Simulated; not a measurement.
One change: `CC(C)[O][GaH][Cl]` becomes `CC(C)[O][Sn][F]`.

PBE0-D4/def2-TZVP geometries, multiplicity 1. Each molecule was computed in one conformer, which needn't be the lowest.

Elements past krypton have def2 core potentials. Scalar relativity is left out up to krypton.

```tsv
property	`CC(C)[O][GaH][Cl]`
LUMO energy (PBE0/def2-TZVPP) / eV	-1.05
HOMO–LUMO gap (ωB97M-V/def2-TZVPP) / eV	11.09
LUMO energy (B3LYP/def2-TZVPP) / eV	-1.32
size of the dipole moment (ωB97M-V/def2-TZVPP) / D	0.91
size of the dipole moment (PBE/def2-TZVPP) / D	1.03
LUMO energy (ωB97M-V/def2-TZVPP) / eV	0.65
```

**Question.** Give the same properties after the change, and the shifts. (An estimate is asked.)

**Answer.** The program gave:
| property | `CC(C)[O][Sn][F]` | shift |
| --- | --- | --- |
| LUMO energy (PBE0/def2-TZVPP) / eV | -2.25 | -1.20 |
| HOMO–LUMO gap (ωB97M-V/def2-TZVPP) / eV | 9.38 | -1.71 |
| LUMO energy (B3LYP/def2-TZVPP) / eV | -2.49 | -1.17 |
| size of the dipole moment (ωB97M-V/def2-TZVPP) / D | 1.66 | 0.75 |
| size of the dipole moment (PBE/def2-TZVPP) / D | 1.46 | 0.43 |
| LUMO energy (ωB97M-V/def2-TZVPP) / eV | -0.53 | -1.18 |

With PBE0 the HOMO rises by 0.49 eV and the LUMO falls by 1.20 eV, so the gap narrows by about 1.69 eV. PBE moves the HOMO by 0.39 eV and ωB97M-V by 0.53 eV. Dipoles are sizes alone; their direction can turn.

B3LYP here is the variant with VWN-RPA as its local correlation; programs differ in this.

Positive LUMOs are unbound, so they and the gaps depend on the basis.

Wall-clock times of runs on species here (13 to 14 atoms): PBE0-D4/def2-TZVPP single point (2 runs), 8 to 8.5 s each; wB97M-V/def2-TZVPP single point (2 runs), 12 s each; PBE0-D4/def2-TZVP relaxation (2 runs), 34 to 43 s each. They ran on one NVIDIA H100 GPU, with 2 threads of AMD EPYC 7R13. The hosts and some GPUs were shared, and the program was a development build.
